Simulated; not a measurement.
## 1,2-elimination

Start structure (CH$_{5}$BFN, closed shell), relaxed at PBE0-D4/def2-TZVP:

B1  (0.059, -0.048, 0.540)
F2  (0.130, 0.352, 1.825)
N3  (0.222, -1.413, 0.294)
H4  (0.385, -2.078, 1.030)
C5  (-0.196, 1.030, -0.568)
H6  (0.186, -1.809, -0.627)
H7  (0.589, 1.792, -0.541)
H8  (-1.137, 1.554, -0.375)
H9  (-0.237, 0.620, -1.578)
(Å)

The step: CH₅BFN ([CH3][B]([NH2])[F]) → CH₄BN ([CH3][B][NH]) + HF; bonds formed: F2–H4; bonds broken: B1–F2, N3–H4. Basis: def2-TZVPP and def2-QZVPP; cores frozen in the correlated methods. Extrapolation: Hartree–Fock as exp(−7.88 √X), correlation as X^−2.97. Energies below are by CCSD(T) at an estimated basis limit (MP2 extrapolated from triple and quadruple zeta, plus CCSD(T) − MP2 in triple zeta).

Problem. What are the electronic barrier and the energy of the step, from the start structure to the end structure? (To be estimated.)

Solution. Computed: Barrier 73.17 kcal/mol; step energy 56.76 kcal/mol (uphill); reverse barrier, their difference, 16.40 kcal/mol. Barrier and step energy count from the start structure, the reverse barrier from the end structure.

The saddle point: One imaginary mode of 736i cm⁻¹.
```json
{"pair": "F2–H4", "start (Å)": "2.57", "saddle (Å)": "1.07", "end (Å)": "0.94"}
{"pair": "B1–F2", "start (Å)": "1.35", "saddle (Å)": "1.88", "end (Å)": "3.15"}
{"pair": "N3–H4", "start (Å)": "1.01", "saddle (Å)": "1.42", "end (Å)": "1.82"}
```

Zero-point energy (harmonic, PBE0-D4): ZPE is 44.49 kcal/mol at the start and 40.13 kcal/mol at the saddle, so the barrier goes from 73.17 to 68.81 kcal/mol.

First-order rate constant out of the start structure at 698 K by transition-state theory, with harmonic vibrational free energies alone and no tunnelling: ΔA‡ = 68.69 kcal/mol, so k = (kB T/h) exp(−ΔA‡/kB T) ≈ 10^-8 s⁻¹ (an order of magnitude at best: rotation, the number of equivalent paths and anharmonicity are left out).

The T1 diagnostic stays at or below 0.015.

Labels in which every atom is bracketed show which atoms are joined, not bond orders.

For scale, one of the runs: CCSD(T)/def2-TZVPP, 194 basis functions, launched by `dft run in.yaml --threads 2 --pin off --events-out ev --progress --plain --max-ram 4352MiB`. Hardware: 2 CPU threads of an Arm Neoverse V1, shared host. Wall time 69 s; peak host memory 2.4 GiB.
